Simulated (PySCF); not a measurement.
Job file and geometry (Å, from GFN2-xTB) of an NMR shielding run on `InChI=1S/C3H8F2Ge/c1-6-2-3(4)5/h3H,2,6H2,1H3`, GIAO PBE0/pcSseg-1 NMR shielding, non-relativistic, gas phase in PySCF; density fitting, a coarse starting grid and PySCF grid level 2 are the driver's defaults:

```
$ OMP_NUM_THREADS=1 python probes_run.py task.json out

{"job": {"kind": "nmr", "xc": "PBE0", "basis": "pcSseg-1"}, "charge": 0, "multiplicity": 1}
C      2.041373    -0.341751     0.360749
Ge     0.592826     0.983986     0.440700
C     -1.078767     0.295758    -0.401208
C     -1.699412    -0.702724     0.533338
F     -2.001136    -0.107156     1.716319
F     -0.799345    -1.675563     0.840731
H      2.966876     0.080569     0.742410
H      1.794230    -1.219843     0.949848
H      2.208995    -0.655216    -0.666840
H      0.286018     1.420472     1.839997
H      0.967859     2.218792    -0.337679
H     -0.872130    -0.192338    -1.352076
H     -1.795942     1.094660    -0.576376
H     -2.612122    -1.200119     0.167945
```

Q: Write the output of this run.

A: 
```
coarse grid: 53336 points
cycle   1  E = -2394.8549502994  dE = -1.726e-01  |g| = 1.091e+00  |ddm| = 3.241e+00
cycle   2  E = -2394.7746743747  dE =  8.028e-02  |g| = 1.276e+00  |ddm| = 1.153e+00
cycle   3  E = -2394.9800211049  dE = -2.053e-01  |g| = 1.274e-01  |ddm| = 7.185e-01
cycle   4  E = -2394.9820494807  dE = -2.028e-03  |g| = 5.700e-02  |ddm| = 8.939e-02
cycle   5  E = -2394.9824988751  dE = -4.494e-04  |g| = 4.653e-03  |ddm| = 3.653e-02
cycle   6  E = -2394.9825040065  dE = -5.131e-06  |g| = 1.039e-03  |ddm| = 5.771e-03
final grid: 112848 points
cycle   7  E = -2394.9824953527  dE = -4.517e-08  |g| = 1.052e-03  |ddm| = 2.380e-03
cycle   8  E = -2394.9824952445  dE =  1.082e-07  |g| = 1.292e-03  |ddm| = 1.964e-03
cycle   9  E = -2394.9824956348  dE = -3.903e-07  |g| = 1.454e-04  |ddm| = 1.025e-03
cycle  10  E = -2394.9824956378  dE = -3.029e-09  |g| = 2.579e-05  |ddm| = 1.052e-04
cycle  11  E = -2394.9824956379  dE = -1.264e-10  |g| = 2.503e-06  |ddm| = 1.601e-05
converged SCF energy = -2394.9824956379

GIAO shielding tensors (ppm)
atom      isotropic    diamagn.    paramagn.     s11        s22        s33       span
  0 C      190.525     250.561     -60.035    184.805    189.375    197.396     12.591
  1 Ge    1493.106    2755.036   -1261.931   1393.917   1487.462   1597.939    204.021
  2 C      162.387     253.191     -90.804    149.713    154.225    183.224     33.511
  3 C       64.190     238.439    -174.249     43.266     68.126     81.177     37.911
  4 F      292.113     475.137    -183.023    190.534    322.123    363.683    173.149
  5 F      294.784     477.601    -182.817    200.899    328.222    355.231    154.332
  6 H       31.408      28.535       2.873     25.873     27.735     40.617     14.744
  7 H       30.948      30.567       0.381     24.996     29.775     38.072     13.076
  8 H       31.314      30.653       0.661     26.380     28.431     39.131     12.751
  9 H       27.406      29.440      -2.034     20.433     23.258     38.528     18.095
 10 H       27.901      29.523      -1.622     21.034     22.698     39.972     18.938
 11 H       30.384      32.111      -1.727     26.468     28.098     36.585     10.117
 12 H       30.356      30.701      -0.344     25.931     27.774     37.364     11.433
 13 H       25.136      26.903      -1.767     22.425     22.777     30.205      7.780
```

Relativistic effects, spin–orbit coupling among them, are left out; they matter for Ge and for the light atoms bonded to it.

Size and cost of the density-fitted run: 166 basis functions, 24 s wall time on 1 thread of an Arm Neoverse V1, shared host; peak memory 0.77 GiB.
